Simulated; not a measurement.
Spin states of [H7Si3]+, started from a rough xTB geometry. Each multiplicity (1, 3) was relaxed separately from this start (or a copy with other small noise):

```xyz
10

Si     2.1136     0.4477    -0.1934
Si     0.0765    -0.7235    -0.4152
Si    -1.8928     0.1873     0.5294
H      3.5167     0.0461    -0.0681
H      2.2558     1.9031    -0.1695
H      0.0992    -0.9279    -1.8717
H      0.5549    -2.0297     0.1248
H     -2.8472    -0.8910     0.5489
H     -2.3216     1.3153    -0.3361
H     -1.5551     0.6725     1.8508
```

Charge 1. Energies are electronic, without zero-point terms. Only these multiplicities were tried. The multiplicity alone is fixed; the spatial state is the one that the search reached.

Q: What spin state does B3LYP (VWN5)/def2-TZVP (unrestricted) prefer here?

A: Singlet < triplet. The singlet lies lowest; the triplet follows 41.3 kcal/mol above it.

```json
[
 {"state": "singlet", "ΔE (kcal/mol)": "0.0", "<S²>": "0.00", "point group": "Cs", "bonding": "same bonds", "Hessian": "minimum"},
 {"state": "triplet", "ΔE (kcal/mol)": "41.3", "<S²>": "2.01", "point group": "C1", "bonding": "same bonds", "Hessian": "minimum"}
]
```

- singlet: Bond lengths (Å): Si1–Si2 2.321, Si1–H4 1.477, Si1–H5 1.477, Si2–Si3 2.409, Si2–H6 1.478, Si2–H7 1.478, Si3–H8 1.477, Si3–H9 1.475 (the first ones only); angles (°): Si2–Si1–H4 123.8, Si2–Si1–H5 123.8, H4–Si1–H5 111.7, Si1–Si2–Si3 103.2, Si1–Si2–H6 105.1, Si1–Si2–H7 105.1, Si3–Si2–H6 113.6, Si3–Si2–H7 113.7 (the first ones only).
- triplet: Bond lengths (Å): Si1–Si2 2.462, Si1–H4 1.489, Si1–H5 1.481, Si2–Si3 2.488, Si2–H6 1.476, Si2–H7 1.475, Si3–H8 1.485, Si3–H9 1.471 (the first ones only); angles (°): Si2–Si1–H4 100.0, Si2–Si1–H5 105.3, H4–Si1–H5 116.0, Si1–Si2–Si3 85.6, Si1–Si2–H6 115.9, Si1–Si2–H7 113.5, Si3–Si2–H6 112.6, Si3–Si2–H7 111.6 (the first ones only).
